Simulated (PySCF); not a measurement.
How the method moves the HOMO and LUMO of `O=C([SiH3])CCF`

Compound: C3H7FOSi.
Geometry (PBE0-D3(BJ)/def2-SVP, Å), atoms numbered from 1 in this order:
```xyz
13
C3H7FOSi angstrom
O      0.5980   -1.1156    1.8119
C      0.4721   -0.6310    0.7105
Si     1.8421    0.6008    0.0852
C     -0.7469   -0.9281   -0.1428
C     -1.6216    0.2958   -0.3264
F     -0.9056    1.2997   -0.9420
H      1.5423    1.9426    0.6630
H      3.1428    0.1062    0.6212
H      1.9011    0.6820   -1.4034
H     -1.3241   -1.7238    0.3543
H     -0.4204   -1.2870   -1.1339
H     -2.4976    0.0603   -0.9524
H     -1.9777    0.6737    0.6468
```

Basis pcSseg-1 throughout (PySCF), one geometry. Isolated species at its PBE0-D3(BJ)/def2-SVP geometry (one conformer only).

Problem. How do the orbital energies, the gap and the dipole change with the method?

Solution. 
```csv
method,kind,HOMO (eV),LUMO (eV),gap (eV),μ (D),SCF cycles
BLYP,GGA,-5.42,-2.32,3.09,2.31,15
OPBE,GGA,-5.48,-2.38,3.09,2.29,16
PBE,GGA,-5.53,-2.49,3.04,2.31,15
B97-D,GGA,-5.54,-2.38,3.16,2.34,15
BP86,GGA,-5.65,-2.58,3.07,2.35,15
KT3,GGA,-5.68,-2.41,3.27,2.23,16
LDA,LDA,-5.68,-2.74,2.95,2.38,15
KT2,GGA,-5.70,-2.45,3.25,2.28,16
B97-2,global hybrid,-6.74,-1.45,5.29,2.40,14
B3LYP,global hybrid,-6.77,-1.61,5.16,2.38,15
PBE0,global hybrid,-7.00,-1.38,5.62,2.40,14
mPW1PW91,global hybrid,-7.04,-1.39,5.65,2.41,14
CAM-B3LYP,range-separated hybrid,-8.38,-0.13,8.26,2.42,14
BHandHLYP,global hybrid,-8.41,-0.14,8.27,2.49,13
wB97X-D,range-separated hybrid,-8.88,0.48,9.37,2.45,14
LC-wPBE,range-separated hybrid,-9.66,1.07,10.74,2.44,14
HF,Hartree–Fock,-10.62,2.73,13.35,2.67,13
```

The HOMO spans 5.20 eV, from BLYP down to HF, and the gap runs from 2.95 eV (LDA) to 13.35 eV (HF). Over the methods BLYP (0 %), OPBE (0 %), PBE (0 %), B97-D (0 %), BP86 (0 %), KT3 (0 %), LDA (0 %), KT2 (0 %), B97-2 (21 %), B3LYP (20 %), PBE0 (25 %), mPW1PW91 (25 %), BHandHLYP (50 %), HF (100 %), a straight line through the gap against the share of exact exchange rises by 1.02 eV for each 10 % (correlation coefficient 1.000). The dipole ranges from 2.23 D (KT3) to 2.67 D (HF). This basis has no diffuse functions.

Time and hardware: 17 timed runs behind this (inputs of 13 atoms) took 8.1 to 30 s of wall time each (median 22 s), on one thread of Arm Neoverse V1. For example: HF/pcSseg-1 NMR shielding, 8.1 s; BHandHLYP/pcSseg-1 NMR shielding, 20 s; KT2/pcSseg-1 NMR shielding, 21 s; B97-D/pcSseg-1 NMR shielding, 23 s; KT3/pcSseg-1 NMR shielding, 24 s; CAM-B3LYP/pcSseg-1 NMR shielding, 30 s. This isn't a like-for-like benchmark. The hosts were shared with other jobs.
